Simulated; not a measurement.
A set of 12 reactions (isomerisation), with CCSD(T)/CBS values in kJ/mol:

| reaction | ΔE |
| --- | --- |
| `[OH][Ge]([OH])([OH])[SiH3]` → `[OH][GeH]([OH])[O][SiH3]` | -84.5 |
| `NC1(O)N[SiH2]1` → `N[Si]1(O)CN1` | -274.5 |
| `C[CH2][Mg][CH3]` → `C[CH](C)[MgH]` | 46.2 |
| `CC1=CS1` → `CC#CS` | -59.2 |
| `ClCC(Cl)Cl` → `CC(Cl)(Cl)Cl` | 8.0 |
| `CN[SiH2]Cl` → `C[SiH](N)Cl` | -90.2 |
| `CO[SiH](O)Cl` → `O[SiH](O)CCl` | 83.2 |
| `FC1=CCCC1` → `CC1=C(F)CC1` | 80.3 |
| `FC[SiH]([SiH3])S` → `C[SiH](F)[SiH2]S` | -243.5 |
| `[SiH3][GeH]1[CH2][AlH]1` → `[SiH3][CH]1[AlH][GeH2]1` | -16.9 |
| `C1CCSCC1` → `SC1CCCC1` | 19.7 |
| `ClC1=CB1` → `ClB1C=C1` | -122.1 |

Program: an electronic-structure code. Geometries: PBE0-D4/def2-TZVP. ΔE: electronic, gas phase. CCSD(T)/CBS is the MP2 limit (def2-TZVPP, def2-QZVPP) plus CCSD(T) − MP2 in def2-TZVPP, frozen cores. Functionals use def2-TZVPP. B3LYP here is the variant with VWN-RPA as its local correlation; programs differ in this. For Ge, Mg outer-core shells are correlated without core-valence functions, which leaves a few kJ/mol of doubt a bond. Scalar relativity is left out up to krypton. One conformer a species, not always the lowest. Close contacts that the SMILES don't draw, and that count in the energies: H···Al 1.92 Å in `[SiH3][CH]1[AlH][GeH2]1`.

Problem. Give the mean, mean absolute and largest difference (level minus CCSD(T)/CBS, kJ/mol) for: PBE-D4, r2SCAN-D4, B3LYP-D4, ωB97X-V, ωB97M-V, B2PLYP, PBE, HF/def2-TZVPP, MP2/def2-TZVPP, SCS-MP2/def2-TZVPP, CCSD(T)/def2-TZVPP, HF/def2-QZVPP, SCS-MP2/def2-QZVPP, HF/CBS(def2). (Estimate.)

Solution. The calculation gave: 
```tsv
level	mean	mean absolute	largest
PBE-D4	6.9	10.6	32.2
r2SCAN-D4	1.5	3.8	8.9
B3LYP-D4	3.1	6.1	12.1
ωB97X-V	2.5	4.5	12.9
ωB97M-V	0.4	2.4	-7.1
B2PLYP	0.7	3.8	-9.6
PBE	7.2	10.1	31.9
HF/def2-TZVPP	-1.9	13.2	-28.8
MP2/def2-TZVPP	-3.3	3.7	-7.7
SCS-MP2/def2-TZVPP	-2.2	3.8	-12.4
CCSD(T)/def2-TZVPP	-0.1	3.1	-7.5
HF/def2-QZVPP	-2.3	13.4	-31.6
SCS-MP2/def2-QZVPP	-2.4	3.5	-12.0
HF/CBS(def2)	-2.4	13.4	-31.9
```

The largest T1 diagnostic in the set is 0.013, for `[SiH3][CH]1[AlH][GeH2]1` (customary mark 0.02).

CCSD(T)/CBS is a level of theory with its own doubt, and the functionals carry their triple-zeta basis error, so these figures describe this set and don't rank the functionals.

Wall-clock times of runs on species here (6 to 16 atoms): PBE-D4/def2-TZVPP single point (24 runs), 1.6 to 15 s each on 2 to 4 threads, plus one NVIDIA H100 GPU for 2 of the runs; B3LYP-D4/def2-TZVPP single point (24 runs), 2.3 to 19 s each on 2 to 4 threads, plus one NVIDIA H100 GPU for 2 of the runs; MP2/def2-QZVPP single point (24 runs), 3.5 to 58 s each on 2 to 4 threads, plus one NVIDIA H100 GPU for 5 of the runs; PBE0-D4/def2-TZVP vibrational analysis (16 runs), 21 s to 5.2 min each on 2 to 4 threads, plus one NVIDIA H100 GPU for 3 of the runs. They ran on various AMD EPYC, Arm Neoverse and Intel Xeon processors (where recorded). Some hosts and some GPUs were shared, and the program was a development build.
